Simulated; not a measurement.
Basis sets compared for `COC1OC(OC2OC(C)c3ccccc32)c2ccccc21`. The state is a singlet with charge 0. Geometry r2SCAN-D4/def2-SVP. The program on 2 threads of AMD EPYC 7R13 on a shared host and a share (18 GiB) of an NVIDIA H100 80GB HBM3; times are rough, and most runs start from earlier orbitals.

Cartesian coordinates in Å:
```
C 3.426 1.193 1.895
O 3.199 0.152 0.969
C 2.576 -0.958 1.534
O 1.250 -0.690 1.989
C 0.285 -1.174 1.063
O -0.225 -0.154 0.240
C -1.086 0.740 0.931
O -2.347 0.169 1.195
C -3.311 0.579 0.208
C -3.582 -0.542 -0.788
C -2.688 1.799 -0.420
C -3.203 2.722 -1.331
C -2.366 3.751 -1.781
C -1.038 3.842 -1.341
C -0.520 2.905 -0.440
C -1.368 1.899 0.020
C 1.041 -2.148 0.205
C 0.585 -3.024 -0.777
C 1.532 -3.787 -1.469
C 2.901 -3.653 -1.194
C 3.352 -2.754 -0.220
C 2.400 -2.016 0.480
H 3.973 1.987 1.367
H 4.035 0.846 2.753
H 2.476 1.601 2.285
H 3.143 -1.291 2.430
H -0.537 -1.614 1.656
H -0.623 1.001 1.900
H -4.237 0.831 0.758
H -2.654 -0.791 -1.326
H -4.345 -0.237 -1.523
H -3.942 -1.437 -0.260
H -4.236 2.652 -1.688
H -2.753 4.493 -2.486
H -0.400 4.650 -1.712
H 0.522 2.952 -0.111
H -0.482 -3.111 -1.004
H 1.204 -4.493 -2.238
H 3.625 -4.255 -1.752
H 4.420 -2.633 -0.018
```

Single mean-field runs in def2-TZVP are fitted with def2-universal-jkfit.

Binding counts from free atoms (C triplet, O triplet, H doublet) in the same basis, without a counterpoise term.

```tsv
level	functions	energy (Eh)	HOMO (eV)	LUMO (eV)	binding per atom (eV)	wall time
PBE-D4/def2-SVP	398	-995.7598	-5.86	-1.34	5.17	4.2 s
PBE0-D4/def2-SVP	398	-995.8304	-7.07	-0.46	5.06	4.9 s
```

(1) Estimate the rows for PBE-D4/def2-TZVP, PBE0-D4/def2-TZVP.

Answers

(1) 
| level | functions | energy (Eh) | HOMO (eV) | LUMO (eV) | binding per atom (eV) | wall time |
| --- | --- | --- | --- | --- | --- | --- |
| PBE-D4/def2-TZVP | 790 | -996.8435 | -6.00 | -1.48 | 5.09 | 7.5 s |
| PBE0-D4/def2-TZVP | 790 | -996.9046 | -7.07 | -0.57 | 4.98 | 5.5 s |
